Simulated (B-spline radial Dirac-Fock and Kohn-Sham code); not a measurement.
# Photoemission from At at 2910 eV, detector at θ = 30°, φ = 0°

System: neutral astatine, configuration [Xe] 4f14 5d10 6s2 6p5. These are calculated numbers from a radial atomic solver; the model is Dirac-Hartree-Slater photoionisation with a Latter tail; cross sections with all multipoles, angular parameters from the dipole term and its interference with E2. Thresholds are tabulated edges, those marked * orbital energies of the model. For linearly polarised light dσ/dΩ = σ/(4π) [1 + β P₂(cos θ) + (δ + γ cos²θ) sin θ cos φ], with θ from the polarisation vector and φ the angle between the beam and the projection of the electron momentum on the plane normal to the polarisation. The dipole factor is 1 + βP₂ and the non-dipole term is the rest of the bracket. Open shells are filled statistically over j.

The run's input, task.json:

```json
{"items": [{
  "Z": 85,
  "q": 0,
  "cfg": [[1, 0, 2], [2, 0, 2], [2, 1, 6], [3, 0, 2], [3, 1, 6], [3, 2, 10], [4, 0, 2], [4, 1, 6], [4, 2, 10], [4, 3, 14], [5, 0, 2], [5, 1, 6], [5, 2, 10], [6, 0, 2], [6, 1, 5]],
  "A": 210,
  "rrms": 5.5391,
  "do": "xps",
  "hv": [60, 76.9, 80, 87.4, 95.5, 96.3, 100, 180.0, 236.0, 282.0, 300, 320.0, 442.0, 663.0, 840.0, 971.0, 1000, 2040.0, 2280.0, 2540.0, 2890.0, 2910.0, 3060.0, 3350.0, 5030.0, 5450.0, 6000, 7040.0, 8047.8, 12000],
  "edges": {"K": 95730.0, "L1": 17493.0, "L2": 16785.0, "L3": 14214.0, "M1": 4317.0, "M2": 4008.0, "M3": 3426.0, "M4": 2909.0, "M5": 2787.0, "N1": 1042.0, "N2": 886.0, "N3": 740.0, "N4": 533.0, "N5": 507.0, "N6": 210.0, "N7": 210.0, "O1": 195.0, "O2": 148.0, "O3": 115.0}
}]}
```

Run with: `python xray2_run.py task.json out`

```
subshell  threshold (eV)  σ (kb)     β      γ       δ  dipole factor  non-dipole term  dσ/dΩ (kb/sr)
   3d5/2          2787.0     359  0.41  -0.08  -0.007          1.256           -0.034           35.0
      4s          1042.0    11.2  1.83   0.56  -0.001          2.146           +0.209           2.10
   4p1/2           886.0    13.6  1.62   0.24  -0.002          2.011           +0.088           2.28
   4p3/2           740.0    32.9  1.60   0.07   0.000          1.999           +0.025           5.31
   4d3/2           533.0    38.6  1.33  -0.01   0.027          1.829           +0.010           5.65
   4d5/2           507.0    54.1  1.35   0.03   0.024          1.844           +0.022           8.03
   4f5/2           210.0    20.9  1.06   0.53   0.134          1.665           +0.266           3.21
   4f7/2           210.0    26.3  1.04   0.55   0.135          1.653           +0.273           4.03
      5s           195.0    2.86  1.85   0.36  -0.002          2.158           +0.132          0.522
   5p1/2           148.0    3.16  1.71   0.10  -0.007          2.066           +0.034          0.528
   5p3/2           115.0    7.01  1.68   0.00  -0.001          2.049           -0.001           1.14
   5d3/2          48.54*    5.61  1.40   0.05   0.028          1.877           +0.031          0.853
   5d5/2          44.33*    7.68  1.40   0.09   0.025          1.875           +0.045           1.17
      6s          22.51*   0.459  1.86   0.32  -0.002          2.160           +0.120         0.0833
   6p1/2          11.51*   0.310  1.72   0.08  -0.008          2.073           +0.027         0.0518
   6p3/2           8.17*   0.581  1.69  -0.01  -0.001          2.056           -0.004         0.0949
```
